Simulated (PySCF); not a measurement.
**Excitation energy of Rn²⁺ by level of theory**

Rn²⁺ [Xe] 4f14 5d10 6s2 6p4 (3P) → Rn²⁺ [Xe] 4f14 5d10 6s2 6p3 7s1 (5S), as a difference of total energies. Computed with PySCF 2.14 in aug-cc-pwCVDZ-PP with ECP60MDF (6s5p4d1f, 48 functions), with a scalar-relativistic core potential. Correlated levels: valence: 5s2 5p6 5d10 frozen; valence and next inner shell: nothing frozen outside the core potential. The calculations carry no spin-orbit coupling.

| method | excitation energy (cm⁻¹) |
| --- | --- |
| UHF | 97769 |
| LDA | 101820 |
| PBE | 100250 |
| PBE0 | 101530 |
| r2SCAN | 103620 |
| HSE06 | 101570 |
| LC-wPBE | 104060 |
| BP86 | 101450 |
| TPSS | 102430 |
| MP2 (valence) | 97727 |
| SCS-MP2 (valence) | 99051 |
| MP2 (valence and next inner shell) | 97464 |
| SCS-MP2 (valence and next inner shell) | 98519 |

Spin-orbit coupling is strong in these open shells (close to jj coupling). The scalar numbers leave it out and a first-order estimate fails, so it can dominate the gap to the real levels.

The promoted electron is Rydberg-like, and one or two diffuse shells describe it only roughly, which tends to raise the upper state.
